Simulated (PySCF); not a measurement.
One entry of a table of gas-phase calculations, keyed by method. Lists by class give the value and the number of equivalent atoms.

```json
{
 "name": "2-chlorobenzonitrile",
 "formula": "C7H4ClN",
 "smiles": "N#Cc1ccccc1Cl",
 "charge": 0,
 "multiplicity": 1,
 "geometry_level": "PBE0-D3(BJ)/def2-SVP",
 "atoms_angstrom": [
  ["N", 3.302, 1.399, -0.042],
  ["C", 2.202, 1.038, 0.006],
  ["C", 0.829, 0.639, 0.067],
  ["C", -0.179, 1.614, 0.115],
  ["C", -1.515, 1.24, 0.177],
  ["C", -1.858, -0.112, 0.192],
  ["C", -0.871, -1.092, 0.144],
  ["C", 0.47, -0.721, 0.082],
  ["Cl", 1.69, -1.934, 0.026],
  ["H", 0.108, 2.667, 0.103],
  ["H", -2.292, 2.006, 0.215],
  ["H", -2.908, -0.411, 0.241],
  ["H", -1.128, -2.153, 0.155]
 ],
 "electronic_structure_code": "PySCF",
 "results": {
  "PBE0-D3(BJ)/def2-SVP geometry optimisation, gas phase": {
   "point_group": "Cs",
   "rotational_constants_GHz": [1.976, 1.386, 0.815]
  },
  "CAM-B3LYP/def2-SVPD ground state, ΔSCF and vertical TDDFT (core frozen in the response)": {
   "dipole_D": 5.31,
   "homo_eV": -8.97,
   "lumo_eV": -0.88,
   "S1_eV": 4.99,
   "strongest_line_of_10_singlets_eV": 6.39,
   "T1_tda_eV": 3.68,
   "polarisability_au": 98.0,
   "vertical_ip_eV": 9.66,
   "vertical_ea_eV": 0.25,
   "r2_bohr2_about_centre_of_nuclear_charge": 1305.2,
   "singlets_eV_and_f": [
    [4.99, 0.03],
    [5.56, 0.109],
    [6.39, 0.666],
    [6.52, 0.0],
    [6.58, 0.31],
    [6.81, 0.001],
    [6.88, 0.0],
    [7.1, 0.0],
    [7.43, 0.019],
    [7.48, 0.0]
   ],
   "triplets_tda_eV": [3.68, 4.3, 4.47, 5.1]
  },
  "B97-2/pcSseg-1 ground state and GIAO shieldings, non-relativistic": {
   "shift_vs_computed_TMS_C_by_class_ppm": [
    [146.9, 1],
    [137.9, 1],
    [134.7, 1],
    [132.7, 1],
    [128.4, 1],
    [118.5, 1],
    [116.1, 1]
   ],
   "shift_vs_computed_TMS_H_by_class_ppm": [
    [7.66, 1],
    [7.48, 1],
    [7.46, 1],
    [7.29, 1]
   ],
   "shielding_other_nuclei_by_class_ppm": [
    ["N", -59.0, 1],
    ["Cl", 688.6, 1]
   ]
  }
 }
}
```

In wavenumbers S1 is 40300 cm⁻¹ (1 eV = 8065.54 cm⁻¹). The polarisability is 14.52 Å³ as a volume (1 au = 0.148185 Å³), or 1.40 au for each of the 70 electrons. A dipole of 5.31 D is allowed in Cs, and pure rotational transitions are dipole-allowed.

Wall times with 13 atoms in the input: B97-2/pcSseg-1 NMR shielding, 34 s; PBE0-D3(BJ)/def2-SVP geometry optimisation, 74 s; TDDFT CAM-B3LYP/def2-SVPD, 6 min. They ran on one thread (processor not recorded). Each time covers all that its run computed.
